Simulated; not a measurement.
A geometry relaxed with CAM-B3LYP-D3(BJ)/def2-TZVPD, charge 0, multiplicity 1:

```xyz
6

O      1.1973     0.1639     0.3539
Si    -0.3849    -0.0644     0.0505
F     -0.9429     1.0706    -0.9233
H      1.8565    -0.0022    -0.3224
H     -1.0771     0.0602     1.3372
H     -0.6267    -1.3450    -0.6379
```

Q: Write the SMILES and the bond lengths and angles.

A: `O[SiH2]F`
Bond lengths (Å): O1–Si2 1.627, O1–H4 0.959, Si2–F3 1.596, Si2–H5 1.466, Si2–H6 1.474. Angles (°): Si2–O1–H4 120.8, O1–Si2–F3 110.7, O1–Si2–H5 106.5, O1–Si2–H6 111.6, F3–Si2–H5 108.1, F3–Si2–H6 106.0, H5–Si2–H6 114.0.
